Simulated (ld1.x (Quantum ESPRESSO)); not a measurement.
Varying the ultrasoft potential for polonium

Base potential:

Po, ultrasoft, made with ld1.x (Quantum ESPRESSO) 7.5 (PBEsol, scalar-relativistic). Core [Xe] 4f14 5d10, reference 6s1.75 6p4.25. Waves: 6s (bound): rcut 1.75, rcutus 2.10 bohr; 6s channel at 2 Ry: rcut 1.75, rcutus 2.10 bohr; 6p (bound): rcut 2.30, rcutus 2.55 bohr; 6p channel at 0.05 Ry: rcut 2.30, rcutus 2.55 bohr. Local part: all-electron potential smoothed inside 2.50 bohr (lloc = -1). Core correction: a·sin(br)/r model core, default radius (core density twice the valence density). Augmentation charge: built from norm-conserving waves at rcut, not smoothed further.

All-electron outer shells of the reference configuration (PBEsol, scalar-relativistic, ld1.x):

| shell | level (eV) | outermost node (bohr) | outermost maximum (bohr) |
| --- | --- | --- | --- |
| 5p | -106.57 | 0.47 | 0.83 |
| 5d | -33.60 | 0.50 | 0.99 |
| 6s | -17.22 | 0.96 | 1.79 |
| 6p | -5.81 | 1.11 | 2.30 |

Cutoffs, loose and tight: the cutoffs (Ry, on a coarse ladder) from which the occupation-weighted sum of valence levels, in a spherical-Bessel basis at the reference potential, stays within 10 and 1 mRy of its value at 400 Ry. They do not see the model core or the augmentation charge, which bear on the density cutoff. Test errors are all-electron minus pseudo excitation energies from the reference, over the configurations 6s2 6p4; 6s2 6p3; 6s2 6p2; 6s1 6p5; 6s2 6p0; 6s1 6p4; 6s2 6p4.3. A dash means not determined; rows that change the core or the reference have their own tests.

A true bound ghost makes a file unfit for plane-wave use even where its test errors are small: the radial tests pick states by their node count and pass the ghost by.

Cutoffs are not given where the Bessel-basis levels miss the radial ones by over 6 mRy, ghosts where they miss by over 20 mRy; a channel whose overlap is not positive is not tested.

The default core radius of the base comes out at 1.66 bohr.

```tsv
change	outcome	cutoff, loose	cutoff, tight	bound ghosts	largest test error (meV)
base	generated	8 Ry	12 Ry	none	-424
waves 6p (bound): rcut 1.88, rcutus 2.00 bohr; 6p channel at 0.05 Ry: rcut 1.88, rcutus 2.00 bohr	generated	12 Ry	21 Ry	none	-445
wave 6s channel at 2 Ry: rcut 1.75, rcutus 2.10 bohr becomes 6s channel at 2.2 Ry: rcut 1.75, rcutus 2.10 bohr	generated	8 Ry	15 Ry	none	-426
reference 6s2 6p4	generated	8 Ry	15 Ry	none	-465
```

Task: What comes out with this change to the base: local potential all-electron potential smoothed inside 1.98 bohr (lloc = -1)?

Result: outcome: generated; cutoff, loose: 8 Ry; cutoff, tight: 12 Ry; bound ghosts: d; largest test error (meV): -424.

Task: What comes out with this change to the base: core correction a·sin(br)/r model core inside 2.52 bohr?

Result: outcome: generated; cutoff, loose: 8 Ry; cutoff, tight: 12 Ry; bound ghosts: none; largest test error (meV): -484.

Task: What comes out with this change to the base: all radii but the core radius scaled by about 1.15 (s 2.42, p 2.94 bohr, rcut 2.02/2.66); local potential all-electron potential smoothed inside 2.88 bohr (lloc = -1)?

Result: outcome: generated; bound ghosts: not determined; largest test error (meV): test run stopped at test 1 of 7 (negative rho).

Timing: 7 timed runs behind this took 0.74 to 3.5 s of wall time each (median 1.7 s), on one thread (processor not recorded).
